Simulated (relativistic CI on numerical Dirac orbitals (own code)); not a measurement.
Line list: Electric-dipole lines, Hs71+

Calculated at this level of theory: Dirac-Coulomb-Breit CI, KLI orbitals optimised for each configuration, QED by a radiative potential, unscaled Slater integrals (own radial code, finite nucleus).

Configurations in the expansion (outside the closed core [Ar] 3d10): 4s²4p⁶4d, 4s²4p⁶4f, 4s²4p⁵4d², 4s²4p⁵4d4f, 4s4p⁶4d², 4s4p⁶4d4f, 4s²4p⁶5s, 4s²4p⁶5p, 4s²4p⁶5d, 4s²4p⁵4d5s, 4s²4p⁶5f, 4p⁶4d²4f, 4s²4p⁶5g, 4s²4p⁵4d5p, 4s4p⁶4f5s, 4s²4p⁵4d5d, 4s²4p⁶6s, 4p⁶4d³, 4p⁵4d⁴, 4p⁵4d³4f, 4p⁶4d4f², 4p⁶4f³, 4p⁵4d²4f², 4p⁵4d4f³, 4p⁶4f²5s, 4s4p⁶4f², 4s4p⁵4f³, 4s4p⁶4f5p, 4s4p⁵4f²5p, 4p⁶4f²5p. Double excitations out of closed p, d and f shells are left out; levels of such configurations are missing from the list, as are those of other unlisted configurations, and high levels can miss mixing partners. These lack a partner that the ground configuration has and come out too high: 4s²4p⁵4d5s, 4s²4p⁵4d5p, 4s²4p⁵4d5d, 4s²4p⁶5d, 4s²4p⁶5f.

| λ vac (nm) | Lower | Upper | A (s⁻¹) | E lower (eV) | E upper (eV) |
| --- | --- | --- | --- | --- | --- |
| 0.51019 | 4s²4p⁶4d ²D3/2 [1] | 4s²4p⁵4d5d ²F°5/2 [325] | 7.57e+13 | 0.00 | 2430.15 |
| 0.51024 | 4s²4p⁶4d ²D5/2 [2] | 4s²4p⁵4d5d ²F°7/2 [363] | 5.58e+13 | 136.77 | 2566.69 |
| 0.54135 | 4s²4p⁶4d ²D3/2 [1] | 4s²4p⁶5f ²F°5/2 [282] | 7.93e+13 | 0.00 | 2290.26 |
| 0.57005 | 4s²4p⁶4d ²D5/2 [2] | 4s²4p⁶5f ²F°7/2 [287] | 8.99e+13 | 136.77 | 2311.73 |
| 0.64366 | 4s²4p⁶4f ²F°5/2 [23] | 4s²4p⁶5g ²G7/2 [322] | 9.26e+13 | 501.56 | 2427.79 |
| 0.64607 | 4s²4p⁶4f ²F°7/2 [24] | 4s²4p⁶5g ²G9/2 [333] | 1.47e+14 | 517.69 | 2436.75 |
| 0.69323 | 4s²4p⁶4d ²D5/2 [2] | 4s²4p⁵4d5s ²D°5/2 [233] | 3.34e+13 | 136.77 | 1925.28 |
| 0.69538 | 4s²4p⁶4d ²D3/2 [1] | 4s²4p⁵4d5s ²D°3/2 [197] | 4.16e+13 | 0.00 | 1782.98 |
| 0.69544 | 4s²4p⁶4d ²D5/2 [2] | 4s²4p⁶5p ²P°3/2 [229] | 5.06e+13 | 136.77 | 1919.59 |
| 0.69574 | 4s²4p⁶4d ²D3/2 [1] | 4s²4p⁵4d5s ²F°5/2 [196] | 3.28e+13 | 0.00 | 1782.04 |
| 0.69818 | 4s²4p⁶4d ²D5/2 [2] | 4s²4p⁵4d5s ²F°7/2 [225] | 3.26e+13 | 136.77 | 1912.58 |
| 1.1553 | 4s²4p⁶4d ²D3/2 [1] | 4s²4p⁵4d² ²D°3/2 [110] | 5.12e+13 | 0.00 | 1073.18 |
| 1.1606 | 4s²4p⁶4d ²D5/2 [2] | 4s²4p⁵4d² ²P°3/2 [118] | 3.29e+13 | 136.77 | 1205.08 |
| 1.1636 | 4s²4p⁶4d ²D5/2 [2] | 4s²4p⁵4d² ²F°7/2 [117] | 3.28e+13 | 136.77 | 1202.27 |
| 1.1640 | 4s²4p⁶4f ²F°7/2 [24] | 4s²4p⁵4d4f ²G9/2 [155] | 2.64e+13 | 517.69 | 1582.83 |
| 1.1667 | 4s²4p⁶4f ²F°7/2 [24] | 4s²4p⁵4d4f ²F7/2 [154] | 2.91e+13 | 517.69 | 1580.39 |
| 1.1673 | 4s²4p⁶4d ²D5/2 [2] | 4s²4p⁵4d² ²D°5/2 [116] | 3.37e+13 | 136.77 | 1198.89 |
| 1.2675 | 4s²4p⁵4d² ²H°11/2 [13] | 4s4p⁶4d² ²G9/2 [130] | 2.02e+13 | 428.05 | 1406.26 |
| 1.2683 | 4s²4p⁵4d² ²G°7/2 [6] | 4s4p⁶4d² ⁴F5/2 [120] | 2.31e+13 | 292.04 | 1269.63 |
| 1.2731 | 4s²4p⁵4d² ⁴G°9/2 [9] | 4s4p⁶4d² ⁴F7/2 [127] | 2.01e+13 | 420.22 | 1394.09 |
| 1.2738 | 4s²4p⁵4d² ⁴G°11/2 [25] | 4s4p⁶4d² ⁴F9/2 [140] | 1.98e+13 | 556.18 | 1529.49 |
| 2.4720 | 4s²4p⁶4d ²D3/2 [1] | 4s²4p⁶4f ²F°5/2 [23] | 7.21e+12 | 0.00 | 501.56 |
| 2.5392 | 4s²4p⁵4d² ⁴F°5/2 [5] | 4s²4p⁵4d4f ⁴G7/2 [45] | 2.50e+12 | 290.69 | 778.98 |
| 2.5575 | 4s²4p⁵4d² ²G°7/2 [6] | 4s²4p⁵4d4f ²H9/2 [44] | 3.15e+12 | 292.04 | 776.82 |
| 2.5901 | 4s²4p⁵4d² ²H°11/2 [13] | 4s²4p⁵4d4f ²I13/2 [73] | 2.57e+12 | 428.05 | 906.73 |
| 2.6229 | 4s²4p⁶4d ²D5/2 [2] | 4s²4p⁵4d² ²D°5/2 [33] | 6.23e+12 | 136.77 | 609.48 |
| 2.6426 | 4s²4p⁶4d ²D5/2 [2] | 4s²4p⁵4d² ²P°3/2 [32] | 4.62e+12 | 136.77 | 605.96 |
| 2.6699 | 4s²4p⁶4d ²D3/2 [1] | 4s²4p⁵4d² ²D°3/2 [21] | 4.53e+12 | 0.00 | 464.37 |
| 2.7274 | 4s²4p⁶4d ²D5/2 [2] | 4s²4p⁵4d² ²F°7/2 [31] | 2.92e+12 | 136.77 | 591.36 |
| 2.7830 | 4s²4p⁶4f ²F°5/2 [23] | 4s²4p⁵4d4f ²G7/2 [90] | 5.06e+12 | 501.56 | 947.06 |

Terms are leading LS components. Brackets give the number of a level in order of energy, since labels repeat. The list gives strong lines, with weight on those to low levels, without lines whose two gauges differ by over a factor of 2.5, among the lowest 400 of 8273 levels, so that lines to higher ones, which can be the strongest, are missing. Levels whose partners in the same complex of configurations lie outside the list can be far off, and so can their lines. Rates are taken at the computed energies, electric ones in the length gauge.

At this charge energies of transitions that change n are usually good to better than 1 %, and those within a shell (Δn = 0) to a few per cent.

LS names give the leading component of a level, which can be under half, so a name can repeat, a term be missing and a line seem to break the LS rules.

The run behind this took 15 s of wall time on one thread of Arm Neoverse V1. The host was shared, so the time is rough.
